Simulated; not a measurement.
Input for the program:
Input:
```yaml
crystal:
  periodic: [false, false, false]
  atoms:
    - {symbol: C, position_ang: [-1.15352607, 0.22703967, 0.00118414]}
    - {symbol: C, position_ang: [0.25306895, 0.32812931, -0.01895806]}
    - {symbol: O, position_ang: [1.01761989, -0.63034413, 0.02023200]}
    - {symbol: H, position_ang: [-1.61606621, -0.74411792, 0.05421038]}
    - {symbol: H, position_ang: [-1.77848140, 1.10068084, -0.03531154]}
    - {symbol: H, position_ang: [0.65633126, 1.35517621, -0.07411131]}
basis:
  gaussian:
    orbitals: def2-SVP
hamiltonian:
  xc: hf
magnetization: {spin_polarized: true, initial_magnetization: 1}
```

Problem. Give the number of basis functions at the level the program with HF/def2-SVP.

Solution. 57

Problem. Give the total energy at the level HF/def2-SVP.

Solution. -152.1837 Eh

Problem. Predict the <S^2> from HF/def2-SVP.

Solution. 0.925
